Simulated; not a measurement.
Species: Lr-. Configuration: [Rn] 5f14 7s2 7p2. Calculated with a radial shooting solver on a logarithmic mesh with Libxc functionals: scalar-relativistic Kohn-Sham, r2SCAN, spin-polarised, spherical densities, finite nucleus; open shells are filled with parallel spins first (spin-orbit coupling, left out, can overturn this in heavy ions); meta-GGA in the generalised Kohn-Sham scheme; Fermi nuclear charge, rms radius 5.95 fm (estimated from 0.836 A^(1/3) + 0.57 fm); hard spherical wall at 15 bohr.

Unscreened Slater integrals over Kohn-Sham orbitals (eV). They are taken over the spin-up orbitals. Empty in this configuration: 6d.

| integral | value |
|---|---|
| F0(7p,7p) | 4.1271 |
| F2(7p,7p) | 2.1536 |
| F0(7p,7s) | 4.9224 |
| G1(7p,7s) | 2.3581 |
| F0(7p,5f) | 5.4591 |
| F2(7p,5f) | 0.50261 |
| G2(7p,5f) | 0.10838 |
| G4(7p,5f) | 0.094815 |
| F0(7p,6p) | 5.3809 |
| F2(7p,6p) | 0.83139 |
| G0(7p,6p) | 0.11989 |
| G2(7p,6p) | 0.15947 |
| F0(7p,6d) | 4.9426 |
| F2(7p,6d) | 1.8228 |
| G1(7p,6d) | 1.7146 |
| G3(7p,6d) | 1.0766 |
| F0(7s,7s) | 6.7692 |
| F0(7s,5f) | 8.7808 |
| G3(7s,5f) | 0.35222 |
| F0(7s,6p) | 8.5105 |
| G1(7s,6p) | 0.76798 |
| F0(7s,6d) | 7.0219 |
| G2(7s,6d) | 2.9148 |
| F0(5f,5f) | 25.180 |
| F2(5f,5f) | 12.455 |
| F4(5f,5f) | 8.1392 |
| F6(5f,5f) | 5.9822 |
| F0(5f,6p) | 18.885 |
| F2(5f,6p) | 7.9389 |
| G2(5f,6p) | 4.8107 |
| G4(5f,6p) | 3.5909 |
| F0(5f,6d) | 10.385 |
| F2(5f,6d) | 2.4971 |
| F4(5f,6d) | 1.1916 |
| G1(5f,6d) | 1.1635 |
| G3(5f,6d) | 0.87927 |
| G5(5f,6d) | 0.66364 |
| F0(6p,6p) | 16.378 |
| F2(6p,6p) | 8.9319 |
| F0(6p,6d) | 9.9200 |
| F2(6p,6d) | 3.8878 |
| G1(6p,6d) | 3.9050 |
| G3(6p,6d) | 2.4023 |
| F0(6d,6d) | 7.5309 |
| F2(6d,6d) | 3.5171 |
| F4(6d,6d) | 2.2127 |

Derived for the open shells (J is the average intra-shell exchange parameter used in DFT+U). 7p: J = F2/5 = 0.4307 eV.

The run behind this took 0.41 s of wall time on one thread (processor not recorded).
